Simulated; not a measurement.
Input:

```yaml
crystal:
  periodic: [false, false, false]
  atoms:
    - { symbol: Ge, position_ang: [-0.063098, 0.057454, -0.052217] }
    - { symbol: H, position_ang: [-0.016636, -0.04167, 1.51186] }
    - { symbol: Ge, position_ang: [2.228057, 0.160942, -0.899657] }
    - { symbol: H, position_ang: [2.812556, -1.266751, -1.040275] }
    - { symbol: H, position_ang: [2.234737, 0.847954, -2.292358] }
    - { symbol: H, position_ang: [3.122581, 0.985148, 0.064961] }
    - { symbol: H, position_ang: [-0.81775, 1.383982, -0.355571] }
    - { symbol: Ge, position_ang: [-1.31219, -1.860714, -0.912199] }
    - { symbol: H, position_ang: [-2.469514, -2.230918, 0.055618] }
    - { symbol: H, position_ang: [-1.918827, -1.50118, -2.296523] }
    - { symbol: H, position_ang: [-0.376308, -3.084896, -1.076317] }
    - { symbol: Cl, position_ang: [1.536923, -2.755511, 1.912931] }
    - { symbol: H, position_ang: [0.894768, -1.63184, 2.072948] }
basis:
  gaussian: { orbitals: def2-SVP }
hamiltonian:
  xc: pbe
neb:
  order_check: false
  images: 8
  f_tol: 0.05
  max_iterations: 60
  climbing: false
  final_atoms:
    - { symbol: Ge, position_ang: [0.3509863, -0.71625748, -0.17530234] }
    - { symbol: H, position_ang: [-0.14067715, 0.39658094, 4.06529577] }
    - { symbol: Ge, position_ang: [2.36793849, -0.03335075, -1.3812372] }
    - { symbol: H, position_ang: [3.0746085, -1.29051392, -1.94784964] }
    - { symbol: H, position_ang: [1.98947462, 0.90962781, -2.55569065] }
    - { symbol: H, position_ang: [3.32674425, 0.70853893, -0.41654313] }
    - { symbol: H, position_ang: [-0.35275252, 0.49540884, 0.50646661] }
    - { symbol: Ge, position_ang: [-1.23790984, -2.09601283, -1.42448481] }
    - { symbol: H, position_ang: [-2.38020988, -2.56057639, -0.48424437] }
    - { symbol: H, position_ang: [-1.84022582, -1.27679639, -2.6008604] }
    - { symbol: H, position_ang: [-0.49982887, -3.3356429, -1.9948788] }
    - { symbol: Cl, position_ang: [1.05729821, -1.98556829, 1.49693081] }
    - { symbol: H, position_ang: [0.13985271, -0.15343755, 3.60559915] }
  initial_path:
    images:
      - { positions_ang: [[-0.063098, 0.057454, -0.052217], [-0.016636, -0.04167, 1.51186], [2.228057, 0.160942, -0.899657], [2.812556, -1.266751, -1.040275], [2.234737, 0.847954, -2.292358], [3.122581, 0.985148, 0.064961], [-0.81775, 1.383982, -0.355571], [-1.31219, -1.860714, -0.912199], [-2.469514, -2.230918, 0.055618], [-1.918827, -1.50118, -2.296523], [-0.376308, -3.084896, -1.076317], [1.536923, -2.755511, 1.912931], [0.894768, -1.63184, 2.072948]] }
      - { positions_ang: [[-0.0481421, 0.04448, -0.03833046], [-0.01102693, -0.03724939, 1.60036955], [2.23638329, 0.12477506, -0.87622791], [2.79739637, -1.31034276, -1.0291872], [2.25662422, 0.82607443, -2.26032826], [3.13565061, 0.92343079, 0.10290284], [-0.79637407, 1.35922155, -0.3855117], [-1.27313326, -1.87957848, -0.88897148], [-2.32838775, -2.32853308, 0.12578405], [-1.98097839, -1.50555171, -2.19810011], [-0.31814536, -3.04478394, -1.16382533], [1.40300608, -2.63504047, 1.66083287], [0.78242629, -1.474902, 2.04379414]] }
      - { positions_ang: [[-0.03318621, 0.03150599, -0.02444391], [-0.00541785, -0.03282878, 1.6888791], [2.24470959, 0.08860811, -0.85279882], [2.78223675, -1.35393452, -1.01809941], [2.27851143, 0.80419486, -2.22829853], [3.14872023, 0.86171359, 0.14084469], [-0.77499815, 1.33446111, -0.4154524], [-1.23407653, -1.89844297, -0.86574397], [-2.1872615, -2.42614816, 0.19595011], [-2.04312978, -1.50992341, -2.09967722], [-0.25998272, -3.00467188, -1.25133365], [1.26908915, -2.51456994, 1.40873473], [0.67008458, -1.31796399, 2.01464027]] }
      - { positions_ang: [[-0.01823031, 0.01853199, -0.01055737], [0.00019122, -0.02840817, 1.77738864], [2.25303588, 0.05244117, -0.82936973], [2.76707712, -1.39752628, -1.00701161], [2.30039865, 0.78231529, -2.19626879], [3.16178984, 0.79999638, 0.17878653], [-0.75362222, 1.30970066, -0.4453931], [-1.19501979, -1.91730745, -0.84251645], [-2.04613525, -2.52376325, 0.26611616], [-2.10528117, -1.51429512, -2.00125433], [-0.20182008, -2.96455981, -1.33884198], [1.13517223, -2.39409942, 1.1566366], [0.55774288, -1.16102599, 1.98548641]] }
      - { positions_ang: [[-0.00327441, 0.00555798, 0.00332918], [0.0058003, -0.02398755, 1.86589819], [2.26136217, 0.01627422, -0.80594063], [2.75191749, -1.44111804, -0.99592382], [2.32228587, 0.76043572, -2.16423905], [3.17485946, 0.73827917, 0.21672838], [-0.7322463, 1.28494021, -0.4753338], [-1.15596306, -1.93617194, -0.81928893], [-1.905009, -2.62137833, 0.33628221], [-2.16743255, -1.51866683, -1.90283144], [-0.14365744, -2.92444775, -1.42635031], [1.0012553, -2.27362889, 0.90453847], [0.44540117, -1.00408798, 1.95633255]] }
      - { positions_ang: [[0.04273496, -0.08040996, -0.01034697], [-0.00798205, 0.02470699, 2.14961328], [2.27690456, -0.00531386, -0.85944954], [2.78103444, -1.44375837, -1.09676544], [2.29503449, 0.76728837, -2.19349824], [3.19754426, 0.70754483, 0.16322792], [-0.68057991, 1.18620986, -0.37955184], [-1.1477097, -1.96231625, -0.87620958], [-1.89508632, -2.65800704, 0.27629751], [-2.15869909, -1.49373531, -1.9366467], [-0.15738198, -2.95230852, -1.52841273], [0.94796366, -2.1880797, 0.85831622], [0.36152169, -0.83982104, 2.12662712]] }
      - { positions_ang: [[0.11979779, -0.23937184, -0.05158582], [-0.04115583, 0.11767548, 2.6285339], [2.29966305, -0.01232308, -0.98989646], [2.85442796, -1.40544726, -1.30953649], [2.21864452, 0.80287323, -2.28404634], [3.22984426, 0.70779336, 0.01828516], [-0.59862306, 1.01350961, -0.15804723], [-1.17025974, -1.9957404, -1.01327838], [-2.01636721, -2.63364938, 0.08616204], [-2.07908077, -1.43950058, -2.10270013], [-0.2429937, -3.04814212, -1.64502925], [0.9752973, -2.13745184, 1.01796987], [0.30610445, -0.66822517, 2.49637013]] }
      - { positions_ang: [[0.19686063, -0.39833372, -0.09282466], [-0.0743296, 0.21064397, 3.10745452], [2.32242153, -0.01933231, -1.12034337], [2.92782147, -1.36713615, -1.52230754], [2.14225456, 0.83845809, -2.37459444], [3.26214425, 0.70804188, -0.1266576], [-0.51666622, 0.84080935, 0.06345739], [-1.19280977, -2.02916454, -1.15034719], [-2.1376481, -2.60929172, -0.10397343], [-1.99946246, -1.38526585, -2.26875355], [-0.32860543, -3.14397571, -1.76164577], [1.00263093, -2.08682399, 1.17762351], [0.2506872, -0.4966293, 2.86611313]] }
      - { positions_ang: [[0.27392346, -0.5572956, -0.1340635], [-0.10750338, 0.30361245, 3.58637515], [2.34518001, -0.02634153, -1.25079029], [3.00121499, -1.32882504, -1.73507859], [2.06586459, 0.87404295, -2.46514255], [3.29444425, 0.7082904, -0.27160036], [-0.43470937, 0.66810909, 0.284962], [-1.2153598, -2.06258869, -1.287416], [-2.25892899, -2.58493405, -0.2941089], [-1.91984414, -1.33103112, -2.43480697], [-0.41421715, -3.23980931, -1.87826229], [1.02996457, -2.03619614, 1.33727716], [0.19526996, -0.32503343, 3.23585614]] }
      - { positions_ang: [[0.3509863, -0.71625748, -0.17530234], [-0.14067715, 0.39658094, 4.06529577], [2.36793849, -0.03335075, -1.3812372], [3.0746085, -1.29051392, -1.94784964], [1.98947462, 0.90962781, -2.55569065], [3.32674425, 0.70853893, -0.41654313], [-0.35275252, 0.49540884, 0.50646661], [-1.23790984, -2.09601283, -1.42448481], [-2.38020988, -2.56057639, -0.48424437], [-1.84022582, -1.27679639, -2.6008604], [-0.49982887, -3.3356429, -1.9948788], [1.05729821, -1.98556829, 1.49693081], [0.13985271, -0.15343755, 3.60559915]] }
```

Command:

```bash
$ dft run input.yaml --threads 4 --pin off --max-ram 5120MiB --backend cpu --events-out ev --progress --plain --runs-dir out
```

Hardware: 4 threads of Arm Neoverse V2 (shared host).

Problem. Roughly how long does this run take, and how much memory?

Solution. 3.9 min, with a peak of 0.29 GiB, for 13 band iterations.
